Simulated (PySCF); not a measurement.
Al2(mu-F)2(OH)4 (Al₂F₂H₄O₄), SMILES [OH][Al]([OH])[F].[OH][Al]([OH])[F] (of the two monomers; the molecule is their bridged dimer), neutral, multiplicity 1.

Geometry: B3LYP-D3(BJ)/def2-SVP. The isomer is the one that the SMILES or the coordinates give; other isomers of the formula were not compared. One conformer was computed; it need not be the lowest.

Two levels are set side by side: PBE/def2-TZVP (PySCF) and CAM-B3LYP/def2-TZVP (PySCF). Same geometry, gas phase. Differences are taken from unrounded values.

| quantity | CAM-B3LYP | PBE | PBE minus CAM-B3LYP |
|---|---|---|---|
| orbital gap (eV) | 10.97 | 5.97 | -5.00 |
| highest occupied level (eV) | -10.57 | -7.27 | 3.30 |
| lowest empty level (eV) | 0.40 | -1.30 | -1.70 |

Without exact exchange PBE keeps part of each electron's self-repulsion, which lifts occupied levels and narrows the gap. Differences between two approximate levels are no errors against the true value.

Rough cost on one machine, each run with all the roots and properties that it gave: CAM-B3LYP against PBE within a factor of 2.
